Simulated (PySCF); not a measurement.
# Magnetisability and related constants of `C#CCC#CCNC(C)=O`, C$_{8}$H$_{9}$NO

Method used: GIAO KT3/pcSseg-1 magnetisability, rotational g tensor and spin-rotation constants, non-relativistic, gas phase (PySCF 2.14.0). Geometry: GFN2-xTB.

Input:
```
{"job": {"kind": "mag", "xc": "KT3", "basis": "pcSseg-1", "isotopologues": 0}, "charge": 0, "multiplicity": 1}
C     -3.246805     2.467694     0.684799
C     -3.180503     1.294442     0.907284
C     -3.078484    -0.130760     1.169779
C     -1.867113    -0.673514     0.577071
C     -0.872302    -1.129878     0.088858
C      0.345845    -1.635299    -0.518312
N      1.261757    -0.559789    -0.843972
C      2.503497    -0.476978    -0.310122
C      3.264781     0.757361    -0.748260
O      2.960964    -1.327108     0.421738
H     -3.318749     3.497520     0.500109
H     -3.063645    -0.298587     2.252313
H     -3.951061    -0.641941     0.748083
H      0.873817    -2.291886     0.181423
H      0.095817    -2.202868    -1.424939
H      0.903476     0.196906    -1.404427
H      3.454421     0.711351    -1.818639
H      4.213100     0.797218    -0.221385
H      2.691384     1.655366    -0.530983
```
Coordinates are in Å.

Command: `OMP_NUM_THREADS=1 python excited_run.py task.json out`

Q: Show the output.

A: Atoms count from 0.
```
coarse grid: 16416 points
cycle   1  E = -446.6982130612  dE =  1.486e+00  |g| = 1.064e+00  |ddm| = 4.515e+00
cycle   2  E = -444.7546370646  dE =  1.944e+00  |g| = 2.878e+00  |ddm| = 7.657e+00
cycle   3  E = -446.8474594121  dE = -2.093e+00  |g| = 6.146e-01  |ddm| = 7.501e+00
cycle   4  E = -446.9333902278  dE = -8.593e-02  |g| = 2.457e-01  |ddm| = 9.984e-01
cycle   5  E = -446.9415905642  dE = -8.200e-03  |g| = 1.409e-01  |ddm| = 2.410e-01
cycle   6  E = -446.9452143293  dE = -3.624e-03  |g| = 6.544e-02  |ddm| = 1.502e-01
cycle   7  E = -446.9461686450  dE = -9.543e-04  |g| = 2.432e-02  |ddm| = 6.126e-02
cycle   8  E = -446.9463019855  dE = -1.333e-04  |g| = 8.046e-03  |ddm| = 2.261e-02
cycle   9  E = -446.9463152551  dE = -1.327e-05  |g| = 3.704e-03  |ddm| = 8.046e-03
cycle  10  E = -446.9463183061  dE = -3.051e-06  |g| = 1.299e-03  |ddm| = 4.041e-03
final grid: 160216 points
cycle  11  E = -446.9704381126  dE = -2.999e-04  |g| = 1.345e-02  |ddm| = 1.695e-01
cycle  12  E = -446.9703063670  dE =  1.317e-04  |g| = 2.883e-02  |ddm| = 4.108e-02
cycle  13  E = -446.9704628112  dE = -1.564e-04  |g| = 6.416e-03  |ddm| = 3.308e-02
cycle  14  E = -446.9704718017  dE = -8.990e-06  |g| = 1.285e-03  |ddm| = 6.632e-03
cycle  15  E = -446.9704720156  dE = -2.139e-07  |g| = 8.635e-04  |ddm| = 1.530e-03
cycle  16  E = -446.9704722009  dE = -1.854e-07  |g| = 2.062e-04  |ddm| = 8.287e-04
cycle  17  E = -446.9704722093  dE = -8.391e-09  |g| = 8.383e-05  |ddm| = 2.029e-04
cycle  18  E = -446.9704722107  dE = -1.407e-09  |g| = 3.800e-05  |ddm| = 9.092e-05
cycle  19  E = -446.9704722111  dE = -3.713e-10  |g| = 9.002e-06  |ddm| = 3.774e-05
converged SCF energy = -446.9704722111

Magnetisability tensor (1e-30 J/T^2)
    -1442.18        8.83      113.73
        8.83    -1464.99      -77.77
      113.73      -77.77    -1383.45
isotropic -1430.21   principal values   -1564.30  -1448.85  -1277.46
isotropic susceptibility -86.129 1e-6 cm^3/mol

Inertial axes            a          b          c
rot. const./GHz      2.5175     0.5201     0.4579
chi total           -90.104    -87.345    -80.938
chi diamagnetic    -605.527  -2348.164  -2670.961
chi paramagnetic    515.423   2260.819   2590.022
quadrupole/D A       -6.830      8.752     -1.923
g nuclear            0.6000     0.5475     0.5528
g electronic        -0.6096    -0.5524    -0.5571
g total             -0.0096    -0.0049    -0.0043

Spin-rotation constants (kHz, H = +C I.J)
atom  isotope        aa         bb         cc
  6    14N        0.152      0.055      0.039
 10     1H       -0.262      0.001     -0.051
 11     1H       -0.254     -0.050      0.014
 12     1H       -0.147     -0.028     -0.025
 13     1H       -0.169     -0.018     -0.012
 14     1H       -0.256     -0.034      0.004
 15     1H       -0.228     -0.012     -0.025
 16     1H       -0.229     -0.055      0.005
 17     1H       -0.086     -0.053     -0.024
 18     1H       -0.097     -0.018     -0.052
  0    13C*       0.714      0.035      0.134
  1    13C*       0.819      0.012      0.156
  2    13C*       0.345      0.070      0.066
  3    13C*       0.161      0.167      0.142
  4    13C*       0.140      0.172      0.147
  5    13C*       0.422      0.080      0.079
  7    13C*       0.922      0.206      0.133
  8    13C*       0.398      0.067      0.078
  9    17O*      -0.905     -0.225     -0.148
* in the singly substituted isotopologue
```

It took 72 s wall time on 1 thread of an Intel Xeon 6975P-C, shared host, peak memory 0.8 GiB.
